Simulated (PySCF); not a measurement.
Here is a job for PySCF on the dimethyl selenide cation, with one C–H bond (atoms 3 and 9) deliberately stretched to 1.6 times its length.
```python
from pyscf import gto, scf, dft

mol = gto.Mole()
mol.atom = '''
    C     1.436470   -0.331923    0.772336
    Se    0.017764    0.164309   -0.425847
    C    -1.497411   -0.231766    0.688597
    H     1.393350   -1.403507    0.971916
    H     2.392745   -0.089717    0.313587
    H     1.333710    0.202497    1.716881
    H    -1.448497   -1.264247    1.034894
    H    -2.410755   -0.076873    0.118171
    H    -1.499748    0.822999    2.079217
'''
mol.basis = '6-311g**'
mol.charge = 1
mol.spin = 1
mol.verbose = 4
mol.build()

mf = dft.UKS(mol)
mf.xc = 'tpss'
mf = mf.density_fit(auxbasis='def2-universal-jkfit')
mf.kernel()
mf.analyze()
```

**Question.** What total energy does PySCF with DF-TPSS/6-311G** give?

**Answer.** -2480.9206 Eh

**Question.** Predict the number of basis functions from DF-TPSS/6-311G**.

**Answer.** 116

**Question.** Predict the nuclear repulsion energy from DF-TPSS/6-311G**.

**Answer.** 185.6491 Eh

**Question.** What is the computed HOMO energy (DF-TPSS/6-311G**)?

**Answer.** -12.69 eV

**Question.** Predict the <S^2> from DF-TPSS/6-311G**.

**Answer.** 0.774

These values belong to the state on which the SCF converged, which isn't shown to be the lowest.
